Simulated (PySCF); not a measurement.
# How methods differ on the excitation energy of Rn

Rn [Rn] (1S) → Rn [Xe] 4f14 5d10 6s2 6p5 7s1 (3P), as a difference of total energies. Computed with PySCF 2.14 in aug-cc-pVQZ-PP with ECP60MDF (7s7p5d3f2g, 92 functions), with scalar relativity through the core potential. Correlated levels: valence: 5s2 5p6 5d10 frozen. The calculations carry no spin-orbit coupling.

| method | excitation energy (eV) |
| --- | --- |
| UHF | 7.294 |
| MP2 (valence) | 7.775 |
| SCS-MP2 (valence) | 7.837 |
| CCSD (valence) | 7.727 |
| CCSD(T) (valence) | 7.732 |

**Question.** How much does correlation contribute at CCSD(T) (valence)?

**Answer.** 7.732 − (7.294) = 0.438 eV, measured against UHF.

The promoted electron is Rydberg-like, and one or two diffuse shells describe it only roughly, which tends to raise the upper state.
